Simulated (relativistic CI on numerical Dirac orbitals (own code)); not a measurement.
# N2+: calculation against measurement

Computed by Dirac-Coulomb-Breit CI, KLI orbitals optimised for each configuration, QED by a radiative potential, valence Slater integrals scaled by 0.85, P86 correlation energy added to each configuration (own radial code, finite nucleus).

CI space (outside the closed core 1s2): 2s2.2p, 2s.2p2, 2p3, 2s2.3s, 2s2.3p, 2s2.3d, 2s2.4s, 2p2.3s, 2s.2p.3s, 2s2.4p, 2s2.4d, 2s2.4f, 2p2.3p, 2s.2p.3p, 2p2.3d, 2s.2p.3d. Levels of other configurations are missing.

```tsv
Configuration	Term (tabulated)	J	Measured (cm⁻¹)	Computed	Error	Purity (%)
2s2.2p	2P°	1/2	0.0	0	0	96
2s2.2p	2P°	3/2	174.4	169	-5	96
2s.2p2	4P	3/2	57246.8	57739	492	100
2s.2p2	4P	5/2	57327.9	57815	487	100
2s.2p2	2D	5/2	101023.9	102623	1599	99
2s.2p2	2D	3/2	101030.6	102631	1600	99
2s.2p2	2S	1/2	131004.3	128658	-2346	99
2s.2p2	2P	1/2	145875.7	144677	-1198	99
2s.2p2	2P	3/2	145985.8	144783	-1203	99
2p3	4S°	3/2	186797.1	189012	2215	100
2p3	2D°	5/2	203074.6	210752	7677	98
2p3	2D°	3/2	203088.9	210769	7680	98
2s2.3s	2S	1/2	221302.2	219342	-1960	93
2p3	2P°	1/2	230404.3	235151	4746	94
2p3	2P°	3/2	230408.6	235153	4745	94
2s2.3p	2P°	1/2	245665.4	244815	-850	92
2s2.3p	2P°	3/2	245701.3	244851	-850	92
2s2.3d	2D	3/2	267238.4	266180	-1058	94
2s2.3d	2D	5/2	267244.0	266184	-1060	94
2s.2p.3s	4P°	1/2	287529.4	286621	-909	99
2s.2p.3s	4P°	3/2	287591.5	286682	-910	99
2s.2p.3s	4P°	5/2	287706.9	286796	-911	99
2s.2p.3s	2P°	1/2	297151.2	296969	-182	94
2s.2p.3s	2P°	3/2	297264.4	297090	-174	94
2s2.4s	2S	1/2	301082.6	313379	12297	98
2s.2p.3p	2P	1/2	309131.2	309735	604	94
2s.2p.3p	2P	3/2	309185.2	309783	598	96
2s.2p.3p	4D	1/2	309656.2	309429	-227	97
2s.2p.3p	4D	3/2	309691.8	309470	-221	98
2s.2p.3p	4D	5/2	309753.5	309540	-214	100
2s.2p.3p	4D	7/2	309849.8	309635	-215	100
2s2.4p	2P°	1/2	311690.3	323597	11907	97
2s2.4p	2P°	3/2	311715.2	323614	11899	97
2s.2p.3p	4S	3/2	314217.3	312869	-1348	100
2s.2p.3p	4P	3/2	317336.2	316406	-931	99
2s.2p.3p	4P	5/2	317395.2	316466	-929	99
2s2.4d	2D	3/2	317747.7	330826	13078	99
2s2.4d	2D	5/2	317779.5	330828	13048	99
2s2.4f	2F°	5/2	320287.2	334481	14194	99
2s2.4f	2F°	7/2	320288.3	334482	14193	99
2s.2p.3p	2D	3/2	320978.2	319817	-1162	98
2s.2p.3p	2D	5/2	321066.8	319934	-1133	98
2s.2p.3p	2S	1/2	327058.0	327021	-37	98
2s.2p.3d	4F°	5/2	330266.5	329892	-375	100
2s.2p.3d	4F°	7/2	330318.5	329942	-377	100
2s.2p.3d	4F°	9/2	330389.9	330012	-378	100
2s.2p.3d	4D°	1/2	332791.3	332135	-657	99
2s.2p.3d	4D°	3/2	332804.4	332148	-657	99
2s.2p.3d	4D°	5/2	332826.0	332169	-657	99
2s.2p.3d	4D°	7/2	332854.0	332196	-658	99
2s.2p.3d	4P°	5/2	336206.9	334391	-1816	98
2s.2p.3d	4P°	3/2	336261.6	334450	-1812	99
2s.2p.3d	4P°	1/2	336296.6	334486	-1810	99
2s.2p.3d	2F°	5/2	339744.6	340345	601	100
2s.2p.3d	2F°	7/2	339855.5	340457	601	100
2s.2p.3d	2P°	3/2	342691.5	342926	234	96
2s.2p.3d	2P°	1/2	342762.5	342997	234	96
2s.2p.3s	2P°	1/2	353440.6	351778	-1663	94
2s.2p.3s	2P°	3/2	353442.5	351784	-1658	94
```

Measured levels from Moore, Selected Tables of Atomic Spectra, NSRDS-NBS 3, section 5; pairs were made by configuration, J and term (by the parent term or in order of energy where a name repeats, and in order of energy where the table uses no LS term). Purity is the weight of the leading LS term in the computed level. The table was read from a scan.

Mean error of the excited levels by configuration (cm⁻¹): 2s2.2p -5; 2s.2p2 -81; 2p3 5413; 2s2.3s -1960; 2s2.3p -850; 2s2.3d -1059; 2s.2p.3s -915; 2s2.4s 12297; 2s.2p.3p -435; 2s2.4p 11903; 2s2.4d 13063; 2s2.4f 14194; 2s.2p.3d -538. Over the 58 excited levels shown the mean absolute error is 2712 cm⁻¹ and the largest 14194, and the median relative error of those above 1,000 cm⁻¹ is 0.36 %. Even a pair in which no doubt was found can be wrongly paired or wrongly tabulated, most likely where its miss stands apart from the others of its configuration. Up to 353442 cm⁻¹ the extract of the source used here holds 66 excited levels; those that are not shown can miss by more.

Time and hardware: the calculation behind this took 0.43 s on one thread (processor not recorded).
